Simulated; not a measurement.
Values are calculated unless marked as measured or tabulated.
Species: the uranium ion U26+. Configuration: [Kr] 4d10 4f14 5s2 5p4. Level of theory: Dirac Kohn-Sham, BLYP, spin-unpolarised, spherical densities, finite nucleus; open shells fill j = l - 1/2 first; Fermi nuclear charge, rms radius 5.8571 fm (a radial shooting solver on a logarithmic mesh with Libxc functionals).

Radial electron density D(r) = 4 pi r^2 rho(r):

```
   r/bohr * D(r) (the largest magnitude, 178, reaches the edge; | marks zero)
 0.001373 |          *
  0.00156 |           *
 0.001787 |              *
 0.002031 |                *
 0.002327 |                   *
 0.002645 |                     *
  0.00303 |                        *
 0.003444 |                            *
 0.003914 |                               *
 0.004485 |                                  *
 0.005097 |                                     *
 0.005839 |                                       *
 0.006637 |                                         *
 0.007604 |                                           *
 0.008642 |                                           *
 0.009822 |                                           *
  0.01125 |                                          *
  0.01279 |                                         *
  0.01465 |                                       *
  0.01665 |                                      *
  0.01908 |                                      *
  0.02169 |                                       *
  0.02465 |                                          *
  0.02824 |                                             *
  0.03209 |                                                 *
  0.03677 |                                                     *
  0.04179 |                                                      *
  0.04788 |                                                     *
  0.05441 |                                                  *
  0.06185 |                                              *
  0.07085 |                                           *
  0.08053 |                                            *
  0.09226 |                                               *
   0.1049 |                                                   *
   0.1201 |                                                    *
   0.1365 |                                                 *
   0.1552 |                                           *
   0.1778 |                                    *
   0.2021 |                                *
   0.2315 |                                *
   0.2631 |                                   *
   0.3015 |                                    *
   0.3426 |                                 *
   0.3894 |                           *
   0.4461 |                   *
   0.5071 |             *
   0.5809 |        *
   0.6603 |      *
   0.7564 |   *
   0.8597 | *
   0.9771 |*
    1.119 *
    1.272 *
    1.458 *
    1.657 *
    1.898 *
```

D(r) has 4 maxima, at r = 0.00885, 0.0421, 0.118, 0.292 bohr, and minima at 0.0180, 0.0743, 0.212 bohr, inside which lie 2.07, 10.87, 30.41 electrons.

Timing: the calculation behind this took 0.12 s of wall time on one thread (processor not recorded).
